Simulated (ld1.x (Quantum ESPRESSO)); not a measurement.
## Building the TM potential for thorium (PBE, fully relativistic).

thorium (Th), norm-conserving Troullier–Martins (Kleinman–Bylander form), made with ld1.x (Quantum ESPRESSO) 7.5 (PBE, fully relativistic). Core [Xe] 4f14 5d10 6s2, reference 5f0 6p6 6d2 7s1 7p1. Waves: 6p (bound): rc 2.65 bohr; 6d (bound): rc 4.10 bohr; 5f (bound, empty): rc 1.95 bohr; 7s (bound): rc 2.65 bohr. Local part: the s channel. Core correction: none.

Open shells are filled in proportion to 2j + 1 (rel_dist='average').

Occupied shells without a wave of their own: 7p. They enter only through the test configuration that unscreens the potential.

All-electron outer shells of the reference configuration (PBE, scalar-relativistic, ld1.x):

| shell | level (eV) | outermost node (bohr) | outermost maximum (bohr) |
| --- | --- | --- | --- |
| 5d | -92.23 | 0.44 | 0.83 |
| 6s | -47.22 | 0.81 | 1.42 |
| 6p | -24.64 | 0.93 | 1.67 |
| 7s | -5.21 | 1.81 | 3.49 |
| 5f | -5.10 | 0.46 | 1.15 |
| 6d | -4.11 | 1.12 | 2.40 |
| 7p | -1.86 | 2.26 | 4.77 |

Problem. Tests: 5f0 6p6 6d2 7s2 7p0; 5f0 6p6 6d2 7s1 7p0; 5f0 6p6 6d2 7s0 7p0; 5f0 6p6 6d2 7s0 7p2; 5f0 6p6 6d3 7s0 7p0; 5f1 6p6 6d1 7s1 7p0; 5f0 6p6 6d1 7s2 7p1. Which has the largest error in its energy relative to the reference configuration, and how large is it?

Solution. 5f0 6p6 6d2 7s0 7p0, with +540 meV (all-electron minus pseudo) on +15.87 eV.

A Bessel basis up to 400 Ry misses an occupied level by 0.02 Ry, so cutoffs and ghosts were not judged. The potential misses its own reference levels by up to 0.4 eV.

Run time: the run behind this needed 3.8 s (wall time) on one thread (processor not recorded).
